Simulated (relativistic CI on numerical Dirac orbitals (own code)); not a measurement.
# What each ingredient does to the levels of Ac⁵¹⁺

Base calculation: Dirac-Coulomb-Breit CI, separate exchange-only KLI orbitals for each configuration, model QED, unscaled Slater integrals.

Configuration list (outside the closed core [Ar] 3d10): 4s2.4p6.4d2, 4s2.4p6.4d.4f, 4s2.4p5.4d3, 4s2.4p5.4d2.4f, 4s.4p6.4d3, 4s.4p6.4d2.4f, 4s2.4p6.4f.5s, 4s2.4p6.4d.5s, 4s2.4p6.4d.5p, 4s2.4p6.4f2, 4s2.4p5.4f3, 4s.4p6.4f3, 4s2.4p6.4f.5p, 4s2.4p5.4f2.5p, 4s.4p6.4f2.5p. Double excitations out of closed p, d and f shells are left out; levels of such configurations are missing from the list, as are those of other unlisted configurations, and high levels can miss mixing partners.

The lowest level and the first level of each name with at least 55 % of one term (blank where a level has no safe partner in the second run):

```json
{"Level": "4s2.4p6.4d2 3F_2", "Base (cm⁻¹)": "0", "Shift (cm⁻¹)": "0"}
{"Level": "4s2.4p6.4d2 3P_0", "Base (cm⁻¹)": "96737", "Shift (cm⁻¹)": "-8955"}
{"Level": "4s2.4p6.4d2 3F_3", "Base (cm⁻¹)": "390969", "Shift (cm⁻¹)": "+1455"}
{"Level": "4s2.4p6.4d2 3P_1", "Base (cm⁻¹)": "449001", "Shift (cm⁻¹)": "-3889"}
{"Level": "4s2.4p6.4d2 1G_4", "Base (cm⁻¹)": "450158", "Shift (cm⁻¹)": "-4157"}
{"Level": "4s2.4p6.4d2 3F_4", "Base (cm⁻¹)": "816347", "Shift (cm⁻¹)": "-580"}
{"Level": "4s2.4p6.4d2 1S_0", "Base (cm⁻¹)": "955462", "Shift (cm⁻¹)": "-14743"}
{"Level": "4s2.4p6.4d.4f 3H°_4", "Base (cm⁻¹)": "2458692", "Shift (cm⁻¹)": "+2961"}
{"Level": "4s2.4p5.4d3 3P°_1", "Base (cm⁻¹)": "2561396", "Shift (cm⁻¹)": "+2629"}
{"Level": "4s2.4p5.4d3 3I°_7", "Base (cm⁻¹)": "2568064", "Shift (cm⁻¹)": "+1607"}
```

At this charge energies of transitions that change n are usually good to better than 1 %, and those within a shell (Δn = 0) to a few per cent.

(1) One thing was changed in a second run, which moved the levels as shown. Which?
A. Breit term removed
B. configuration mixing switched off
C. valence Slater integrals scaled by 0.9
D. QED terms removed

Results:

(1) C. Valence Slater integrals scaled by 0.9. Scaling acts on the splittings between terms and on the mixing, and leaves the fine structure of pure LS terms nearly alone; in jj coupling it moves the levels of one term differently.

LS names give the leading component of a level, which can be under half, so a name can repeat, a term be missing and a line seem to break the LS rules.

Two timed runs behind this took 2.6 s of wall time each, on one thread of Intel Xeon Platinum 8488C (Sapphire Rapids). The hosts were shared with other jobs, which can slow a run.
